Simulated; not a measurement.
Consider the formal exchange of groups at the Al–Si bond: `[AlH2][SiH2][GeH3]` + `[CH3][GeH2][CH3]` → `[CH3][GeH2][CH2][AlH2]` + `[SiH3][GeH3]`.

Gas-phase electronic energies from the program, PBE0-D4/def2-TZVP geometries. CCSD(T)/CBS is the MP2 limit (def2-TZVPP, def2-QZVPP) plus CCSD(T) − MP2 in def2-TZVPP, frozen cores. DFT in def2-TZVPP. For Ge outer-core shells are correlated without core-valence functions, which leaves a few kJ/mol of doubt a bond. Scalar relativity is left out up to krypton. Each species was taken in one conformer, which may not be the lowest.

```csv
species,PBE energy (Eh)
`[AlH2][SiH2][GeH3]`,-2612.50210
`[CH3][GeH2][CH3]`,-2157.62209
`[CH3][GeH2][CH2][AlH2]`,-2400.50457
`[SiH3][GeH3]`,-2369.61485
```

Question: Work out ΔE.

Answer: ΔE = (-2400.50457) + (-2369.61485) − (-2612.50210) − (-2157.62209) = 0.00477 Eh = +3.0 kcal/mol. CCSD(T)/CBS gives +0.7 kcal/mol.

Largest T1 diagnostic among the species: 0.012.

In def2-TZVPP, CCSD(T) changes the Hartree–Fock value by −2.4 kcal/mol (the triples alone add −0.5 kcal/mol) and MP2 changes it by −4.0 kcal/mol. The D4 term adds −0.8 kcal/mol with B3LYP and −0.4 kcal/mol with PBE0; it sums over pairs of atoms, weighted by their polarisabilities, and B3LYP, whose exchange is more repulsive, gets the larger term.

B3LYP here is the variant with VWN-RPA as its local correlation; programs differ in this.

Wall times of runs on species here (8 to 13 atoms): PBE0-D4/def2-TZVPP single point (4 runs), 0.8 to 5.5 s each on 2 to 4 threads; PBE0-D4/def2-TZVP vibrational analysis (3 runs), 26 s to 4.2 min each on 2 threads. They ran on Arm Neoverse V1 or Arm Neoverse V2 (where recorded). Some hosts were shared with other jobs. The program was a development build.
